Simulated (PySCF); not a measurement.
**Yb(HCOO)2 relaxed at several levels**

Computed with PySCF 2.14.0, def2-SVP on the ligands, density fitting, scalar-relativistic core potentials, no spin-orbit coupling, vacuum. Each row is relaxed at its own level from the same template. Distances are means of the shortest metal–ligand contacts, charges and spins Mulliken's; removal energies are rigid, with the ligand's formal charge and no counterpoise, so too large; for an anion taken off a cation in vacuum most of it is the attraction of opposite charges, and multiply charged cations can part far more cheaply with an electron moved from ligand to metal. lcecp potentials hold a fixed number of 4f electrons in the core, out of states, spins and gaps.

```csv
level,basis on the metal,point group,M–HCOO (Å),charge on M (e),removal of one HCOO (eV),"strongest infrared band, degenerate modes summed (cm⁻¹)",unstable modes (below −25 cm⁻¹)
PBE,lcecp-0-SVP with ECP60,D2d,2.405,0.86,8.42,1582,0
```

Problem. What does the calculation give for TPSS, lcecp-0-SVP with ECP60?

Solution. point group: D2d, M–HCOO (Å): 2.401, charge on M (e): 0.92, removal of one HCOO (eV): 8.39, unstable modes (below −25 cm⁻¹): not given.
```xyz
9

Yb    0.0000    0.0000    0.0000
O     0.7950    0.7950    2.1220
O    -0.7950   -0.7950    2.1220
C     0.0000    0.0000    2.7222
H     0.0000    0.0000    3.8379
O     0.7950   -0.7950   -2.1220
O    -0.7950    0.7950   -2.1220
C     0.0000    0.0000   -2.7222
H     0.0000    0.0000   -3.8379
```

One start shape was tried for each, so a minimum needn't be the lowest isomer.

Timing: 7 timed runs behind this (inputs of 9 atoms) took 2.5 s to 6.2 min of wall time each (median 66 s), on 2 threads of Arm Neoverse N1 or Intel Xeon at 2.5 GHz (Skylake/Cascade Lake). The hosts were shared, so the times are rough.
